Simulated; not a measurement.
**Molecular dynamics of H$_{2}$Ru$_{27}$N**

Input:

```yaml
accuracy: low
crystal:
  lattice:
    - [8.1, 0.0, 0.0]
    - [4.05, 7.014806, 0.0]
    - [0.0, 0.0, 16.2768]
  atoms:
    - { symbol: Ru, position: [0.0, 0.0, 0.0614371] }
    - { symbol: Ru, position: [0.3333333, 0.0, 0.0614371] }
    - { symbol: Ru, position: [0.6666667, 0.0, 0.0614371] }
    - { symbol: Ru, position: [0.0, 0.3333333, 0.0614371] }
    - { symbol: Ru, position: [0.3333333, 0.3333333, 0.0614371] }
    - { symbol: Ru, position: [0.6666667, 0.3333333, 0.0614371] }
    - { symbol: Ru, position: [0.0, 0.6666667, 0.0614371] }
    - { symbol: Ru, position: [0.3333333, 0.6666667, 0.0614371] }
    - { symbol: Ru, position: [0.6666667, 0.6666667, 0.0614371] }
    - { symbol: Ru, position: [-0.11203422, 0.2238749, 0.18703127] }
    - { symbol: Ru, position: [0.22157084, 0.22249742, 0.18711175] }
    - { symbol: Ru, position: [0.55588692, 0.22248507, 0.18705146] }
    - { symbol: Ru, position: [-0.11268855, 0.55720777, 0.18689219] }
    - { symbol: Ru, position: [0.22225896, 0.55607232, 0.18688833] }
    - { symbol: Ru, position: [0.55578433, 0.55700902, 0.186881] }
    - { symbol: Ru, position: [-0.11133169, 0.88806711, 0.18699844] }
    - { symbol: Ru, position: [0.22356943, 0.88781073, 0.186962] }
    - { symbol: Ru, position: [0.55541959, 0.88899572, 0.18739427] }
    - { symbol: Ru, position: [-0.00516364, 0.0101723, 0.31097903] }
    - { symbol: Ru, position: [0.33389441, 0.0009795, 0.31294774] }
    - { symbol: Ru, position: [0.66495001, 0.00100101, 0.31294042] }
    - { symbol: Ru, position: [-0.00024256, 0.33321437, 0.31248823] }
    - { symbol: Ru, position: [0.33700099, 0.32599871, 0.31161793] }
    - { symbol: Ru, position: [0.66690378, 0.33321231, 0.31240545] }
    - { symbol: Ru, position: [0.00506863, 0.66809554, 0.31624376] }
    - { symbol: Ru, position: [0.32710463, 0.66755114, 0.31622019] }
    - { symbol: Ru, position: [0.66536147, 0.66909293, 0.31291322] }
    - { symbol: "N", position: [0.15991593, 0.68028023, 0.41717562] }
    - { symbol: H, position: [0.10064189, 0.80044482, 0.45330597] }
    - { symbol: H, position: [0.21736325, 0.56378092, 0.45536008] }
basis:
  ecutwfc: 420.0
kpoints:
  mp_grid: { grid: [2, 2, 1] }
hamiltonian:
  xc: pbesol
  pseudopotentials: { kind: paw, paw: { folder: soft_1 } }
scf:
  occupations: { method: fermi_dirac, width: 0.15 }
  lower_state_search: "off"
md:
  timestep: 0.5
  n_steps: 110
  ensemble: nvt_langevin
  temperature: 700.0
  initial_velocities: maxwell_boltzmann
  seed: 208774
  friction: 0.01
  constraints: [{ sites: [0, 1, 2, 3, 4, 5, 6, 7, 8] }]
```

Command:

```bash
$ dft run input.yaml --threads 4 --pin off --max-ram 10240MiB --backend cpu --events-out ev --progress --plain --runs-dir out
```

It starts from a relaxed structure.

Output, in part (one step line in 2):

```
md step     0: t =     0.00 fs  T =   700.0 K  F+E_penalty+E_count = -157438.10226465 eV  E_kin = 1.900122 eV  (12 SCF iters)
md step     2: t =     1.00 fs  T =   674.5 K  F+E_penalty+E_count = -157438.07593996 eV  E_kin = 1.830946 eV  (7 SCF iters)
md step     4: t =     2.00 fs  T =   651.2 K  F+E_penalty+E_count = -157438.02201940 eV  E_kin = 1.767762 eV  (7 SCF iters)
md step     6: t =     3.00 fs  T =   605.6 K  F+E_penalty+E_count = -157437.97690669 eV  E_kin = 1.643972 eV  (4 SCF iters)
md step     8: t =     4.00 fs  T =   580.2 K  F+E_penalty+E_count = -157437.94797716 eV  E_kin = 1.574839 eV  (4 SCF iters)
md step    10: t =     5.00 fs  T =   550.4 K  F+E_penalty+E_count = -157437.91953960 eV  E_kin = 1.494155 eV  (7 SCF iters)
md step    12: t =     6.00 fs  T =   533.1 K  F+E_penalty+E_count = -157437.86467981 eV  E_kin = 1.447002 eV  (4 SCF iters)
md step    14: t =     7.00 fs  T =   507.8 K  F+E_penalty+E_count = -157437.78666517 eV  E_kin = 1.378270 eV  (4 SCF iters)
md step    16: t =     8.00 fs  T =   479.9 K  F+E_penalty+E_count = -157437.70116481 eV  E_kin = 1.302601 eV  (4 SCF iters)
md step    18: t =     9.00 fs  T =   456.7 K  F+E_penalty+E_count = -157437.64876900 eV  E_kin = 1.239765 eV  (4 SCF iters)
md step    20: t =    10.00 fs  T =   459.2 K  F+E_penalty+E_count = -157437.61897629 eV  E_kin = 1.246372 eV  (7 SCF iters)
md step    22: t =    11.00 fs  T =   441.6 K  F+E_penalty+E_count = -157437.57519317 eV  E_kin = 1.198741 eV  (4 SCF iters)
md step    24: t =    12.00 fs  T =   417.9 K  F+E_penalty+E_count = -157437.51574751 eV  E_kin = 1.134360 eV  (5 SCF iters)
md step    26: t =    13.00 fs  T =   397.3 K  F+E_penalty+E_count = -157437.47754409 eV  E_kin = 1.078474 eV  (4 SCF iters)
md step    28: t =    14.00 fs  T =   388.6 K  F+E_penalty+E_count = -157437.46862574 eV  E_kin = 1.054754 eV  (4 SCF iters)
md step    30: t =    15.00 fs  T =   372.6 K  F+E_penalty+E_count = -157437.45213828 eV  E_kin = 1.011434 eV  (7 SCF iters)
md step    32: t =    16.00 fs  T =   369.2 K  F+E_penalty+E_count = -157437.40737648 eV  E_kin = 1.002166 eV  (5 SCF iters)
md step    34: t =    17.00 fs  T =   359.9 K  F+E_penalty+E_count = -157437.37806697 eV  E_kin = 0.977034 eV  (5 SCF iters)
md step    36: t =    18.00 fs  T =   378.4 K  F+E_penalty+E_count = -157437.41277401 eV  E_kin = 1.027183 eV  (4 SCF iters)
md step    38: t =    19.00 fs  T =   365.3 K  F+E_penalty+E_count = -157437.43498905 eV  E_kin = 0.991564 eV  (4 SCF iters)
md step    40: t =    20.00 fs  T =   383.9 K  F+E_penalty+E_count = -157437.41562246 eV  E_kin = 1.042008 eV  (7 SCF iters)
md step    42: t =    21.00 fs  T =   386.1 K  F+E_penalty+E_count = -157437.39682038 eV  E_kin = 1.048070 eV  (5 SCF iters)
md step    44: t =    22.00 fs  T =   392.6 K  F+E_penalty+E_count = -157437.40005776 eV  E_kin = 1.065777 eV  (4 SCF iters)
md step    46: t =    23.00 fs  T =   397.2 K  F+E_penalty+E_count = -157437.39535189 eV  E_kin = 1.078198 eV  (4 SCF iters)
md step    48: t =    24.00 fs  T =   424.3 K  F+E_penalty+E_count = -157437.38619697 eV  E_kin = 1.151660 eV  (4 SCF iters)
md step    50: t =    25.00 fs  T =   406.7 K  F+E_penalty+E_count = -157437.36496319 eV  E_kin = 1.103965 eV  (7 SCF iters)
md step    52: t =    26.00 fs  T =   396.5 K  F+E_penalty+E_count = -157437.31684911 eV  E_kin = 1.076301 eV  (4 SCF iters)
md step    54: t =    27.00 fs  T =   361.4 K  F+E_penalty+E_count = -157437.29100628 eV  E_kin = 0.981124 eV  (4 SCF iters)
md step    56: t =    28.00 fs  T =   394.1 K  F+E_penalty+E_count = -157437.28594857 eV  E_kin = 1.069715 eV  (4 SCF iters)
md step    58: t =    29.00 fs  T =   405.2 K  F+E_penalty+E_count = -157437.25475541 eV  E_kin = 1.099998 eV  (4 SCF iters)
md step    60: t =    30.00 fs  T =   369.1 K  F+E_penalty+E_count = -157437.19288016 eV  E_kin = 1.001897 eV  (7 SCF iters)
md step    62: t =    31.00 fs  T =   359.1 K  F+E_penalty+E_count = -157437.14007494 eV  E_kin = 0.974808 eV  (4 SCF iters)
md step    64: t =    32.00 fs  T =   341.0 K  F+E_penalty+E_count = -157437.08568515 eV  E_kin = 0.925624 eV  (4 SCF iters)
md step    66: t =    33.00 fs  T =   310.6 K  F+E_penalty+E_count = -157437.03806004 eV  E_kin = 0.843021 eV  (4 SCF iters)
md step    68: t =    34.00 fs  T =   305.3 K  F+E_penalty+E_count = -157437.01788844 eV  E_kin = 0.828735 eV  (4 SCF iters)
md step    70: t =    35.00 fs  T =   281.4 K  F+E_penalty+E_count = -157436.99708590 eV  E_kin = 0.763818 eV  (7 SCF iters)
md step    72: t =    36.00 fs  T =   266.1 K  F+E_penalty+E_count = -157436.96769988 eV  E_kin = 0.722394 eV  (4 SCF iters)
md step    74: t =    37.00 fs  T =   274.2 K  F+E_penalty+E_count = -157436.94472296 eV  E_kin = 0.744417 eV  (5 SCF iters)
md step    76: t =    38.00 fs  T =   272.0 K  F+E_penalty+E_count = -157436.94153143 eV  E_kin = 0.738299 eV  (4 SCF iters)
md step    78: t =    39.00 fs  T =   297.9 K  F+E_penalty+E_count = -157436.91676701 eV  E_kin = 0.808758 eV  (4 SCF iters)
md step    80: t =    40.00 fs  T =   294.2 K  F+E_penalty+E_count = -157436.87586083 eV  E_kin = 0.798694 eV  (7 SCF iters)
md step    82: t =    41.00 fs  T =   300.5 K  F+E_penalty+E_count = -157436.86889714 eV  E_kin = 0.815642 eV  (4 SCF iters)
md step    84: t =    42.00 fs  T =   293.4 K  F+E_penalty+E_count = -157436.85622275 eV  E_kin = 0.796556 eV  (4 SCF iters)
md step    86: t =    43.00 fs  T =   277.7 K  F+E_penalty+E_count = -157436.81576217 eV  E_kin = 0.753761 eV  (5 SCF iters)
md step    88: t =    44.00 fs  T =   296.1 K  F+E_penalty+E_count = -157436.79613943 eV  E_kin = 0.803756 eV  (4 SCF iters)
md step    90: t =    45.00 fs  T =   288.6 K  F+E_penalty+E_count = -157436.80082407 eV  E_kin = 0.783278 eV  (7 SCF iters)
md step    92: t =    46.00 fs  T =   312.9 K  F+E_penalty+E_count = -157436.80939080 eV  E_kin = 0.849474 eV  (5 SCF iters)
md step    94: t =    47.00 fs  T =   303.8 K  F+E_penalty+E_count = -157436.83535319 eV  E_kin = 0.824728 eV  (4 SCF iters)
md step    96: t =    48.00 fs  T =   306.0 K  F+E_penalty+E_count = -157436.83868611 eV  E_kin = 0.830620 eV  (4 SCF iters)
md step    98: t =    49.00 fs  T =   310.6 K  F+E_penalty+E_count = -157436.79097126 eV  E_kin = 0.843137 eV  (5 SCF iters)
md step   100: t =    50.00 fs  T =   307.2 K  F+E_penalty+E_count = -157436.76141822 eV  E_kin = 0.833786 eV  (6 SCF iters)
md step   102: t =    51.00 fs  T =   331.7 K  F+E_penalty+E_count = -157436.79161148 eV  E_kin = 0.900509 eV  (5 SCF iters)
md step   104: t =    52.00 fs  T =   348.1 K  F+E_penalty+E_count = -157436.80505507 eV  E_kin = 0.944869 eV  (4 SCF iters)
md step   106: t =    53.00 fs  T =   357.0 K  F+E_penalty+E_count = -157436.78690689 eV  E_kin = 0.969105 eV  (4 SCF iters)
md step   108: t =    54.00 fs  T =   392.6 K  F+E_penalty+E_count = -157436.77177873 eV  E_kin = 1.065748 eV  (4 SCF iters)
md step   110: t =    55.00 fs  T =   393.4 K  F+E_penalty+E_count = -157436.78575584 eV  E_kin = 1.067910 eV  (7 SCF iters)
```

All steps were run. The mean temperature of the second half is 54 % below the set value. A run of 0.055 ps of so small a system gives no equilibrium averages. Limits of this set-up: coarse k mesh, thin slab, slab without dipole correction, odd electron count without spin, PAW files made for another functional, a typed lattice constant that wasn't relaxed here, low accuracy level.

Mean squared displacements from the first frame to the last: Ru 0.01 Å², N 0.21 Å², H 0.35 Å².

Last frame:

```xyz
30
Lattice="8.1000 0.0000 0.0000 4.0500 7.0148 0.0000 0.0000 0.0000 16.2768" Properties=species:S:1:pos:R:3
Ru 0.000 0.000 1.000
Ru 2.700 0.000 1.000
Ru 5.400 0.000 1.000
Ru 1.350 2.338 1.000
Ru 4.050 2.338 1.000
Ru 6.750 2.338 1.000
Ru 2.700 4.676 1.000
Ru 5.400 4.676 1.000
Ru 8.100 4.676 1.000
Ru 0.032 1.573 3.065
Ru 2.735 1.466 3.040
Ru 5.427 1.583 3.018
Ru 1.397 3.952 2.962
Ru 4.032 3.873 3.027
Ru 6.820 3.868 3.146
Ru 2.780 6.230 3.057
Ru 5.503 6.231 3.118
Ru 8.112 6.283 3.005
Ru -0.017 0.150 5.043
Ru 2.771 0.056 5.163
Ru 5.292 0.059 5.096
Ru 1.349 2.503 5.029
Ru 4.015 2.337 5.068
Ru 6.785 2.325 5.158
Ru 2.707 4.813 5.246
Ru 5.399 4.782 5.195
Ru 8.205 4.745 5.192
N 4.008 5.212 6.901
H 4.029 6.118 7.534
H 4.430 4.474 7.488
```

Run time: 31 min on 4 threads of Arm Neoverse V1, on a shared host, peak memory 4.4 GiB.
